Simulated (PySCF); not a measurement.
The aim was a calculation of B$_{2}$O$_{2}$, charge +1, doublet, at a GFN2-xTB geometry (a state made from the parent by changing its charge; the spin is typed, not shown lowest) with PySCF with PBE0/def2-SV(P).

Input for PySCF:
```python
from pyscf import gto, scf, dft

mol = gto.M(
    atom='''
O    -0.00000000   -0.00000000   -2.00248556
B    -0.00000000   -0.00000000   -0.83812989
B     0.00000000    0.00000000    0.83812989
O     0.00000000    0.00000000    2.00248556
''',
    basis='def2-sv(p)',
    charge=1,
    spin=1,
    verbose=4,
)

mf = dft.UKS(mol)
mf.xc = 'pbe0'
mf.max_cycle = 2
mf.kernel()
mf.analyze()
```

Output, abridged:

```
spin_pop of  2 B 2s       -0.01722
spin_pop of  2 B 3s        0.00175
spin_pop of  2 B 2px       0.02145
spin_pop of  2 B 2py       0.02145
spin_pop of  2 B 2pz       0.01813
spin_pop of  2 B 3px       0.00138
spin_pop of  2 B 3py       0.00138
spin_pop of  2 B 3pz       0.01542
spin_pop of  2 B 3dxy      0.00000
spin_pop of  2 B 3dyz      0.00179
spin_pop of  2 B 3dz^2     0.00254
spin_pop of  2 B 3dxz      0.00179
spin_pop of  2 B 3dx2-y2    0.00000
spin_pop of  3 O 1s       -0.00000
spin_pop of  3 O 2s        0.12806
spin_pop of  3 O 3s        0.00492
spin_pop of  3 O 2px      -0.02482
spin_pop of  3 O 2py      -0.02482
spin_pop of  3 O 2pz       0.34370
spin_pop of  3 O 3px       0.00037
spin_pop of  3 O 3py       0.00037
spin_pop of  3 O 3pz       0.00014
spin_pop of  3 O 3dxy      0.00000
spin_pop of  3 O 3dyz     -0.00017
spin_pop of  3 O 3dz^2     0.00258
spin_pop of  3 O 3dxz     -0.00017
spin_pop of  3 O 3dx2-y2    0.00000
 ** Mulliken Spin Density (per atom)  **
spin density of  0 O =      0.43015
spin density of  1 B =      0.06985
spin density of  2 B =      0.06985
spin density of  3 O =      0.43015
 ** Mulliken pop alpha/beta on meta-lowdin orthogonal AOs **
 ** Mulliken pop       alpha | beta **
In total            13.00000 | 12.00000
 ** Mulliken atomic charges   ( Nelec_alpha | Nelec_beta ) **
charge of  0O =      2.07996  (     3.17509      2.74494 )
charge of  1B =     -1.57996  (     3.32491      3.25506 )
charge of  2B =     -1.57996  (     3.32491      3.25506 )
charge of  3O =      2.07996  (     3.17509      2.74494 )

WARN: System has nonzero charge 1; the dipole moment is origin-dependent.
Location of origin: [0. 0. 0.]

Dipole moment(X, Y, Z, Debye):  0.00000, -0.00000,  0.00000
```

Q: What went wrong, and how is it mended?

A: max_cycle is too small for the SCF. The run doesn't converge: `SCF not converged.`. Mend: leave the default of 50.
```diff
 mf.xc = 'pbe0'
-mf.max_cycle = 2
 mf.kernel()
```
The mended run converges to -199.29223 Eh, on a doublet with the unpaired electron in a σ orbital (mainly O 2pz, along the axis). This is not shown to be the lowest doublet: a state with the hole in a π orbital may lie lower.
